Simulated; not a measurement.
Values are calculated unless marked as measured or tabulated.
Ga+, 30 electrons, occupied as [Ar] 3d10 4s2 (the NIST ground configuration). Level of theory: Dirac Kohn-Sham, B86b exchange with PBE correlation, spin-unpolarised, spherical densities, finite nucleus; Fermi nuclear charge, rms radius 3.9973 fm (a radial shooting solver on a logarithmic mesh with Libxc functionals).

Normalised radial functions P(r) = r R(r) (large component), r in bohr:

r           3s1/2   3d5/2
0.004741   0.1778  0.0000
0.007073   0.2430  0.0001
0.01055    0.3187  0.0004
0.01574    0.3909  0.0012
0.02348    0.4278  0.0038
0.03503    0.3734  0.0111
0.05226    0.1612  0.0313
0.07796   -0.2254  0.0820
0.1163    -0.6366  0.1948
0.1735    -0.6953  0.4053
0.2609    -0.0498  0.7158
0.3893     0.9517  1.0044
0.5807     1.3827  1.0894
0.8663     0.9313  0.8955
1.292      0.3156  0.5602
1.928      0.0473  0.2593
2.876      0.0023  0.0792
4.291      0.0000  0.0128
6.401      0.0000  0.0008

3s1/2: eigenvalue -156.43 eV, 2 radial nodes at r = 0.0629, 0.266 bohr, <r> = 0.652 bohr, 90 % of the charge inside 0.976 bohr. 3d5/2: eigenvalue -27.265 eV, 0 radial nodes, <r> = 0.810 bohr, 90 % of the charge inside 1.40 bohr.

Timing: the calculation behind this took 0.09 s of wall time on one thread of Arm Neoverse V2. The host was shared with other jobs.
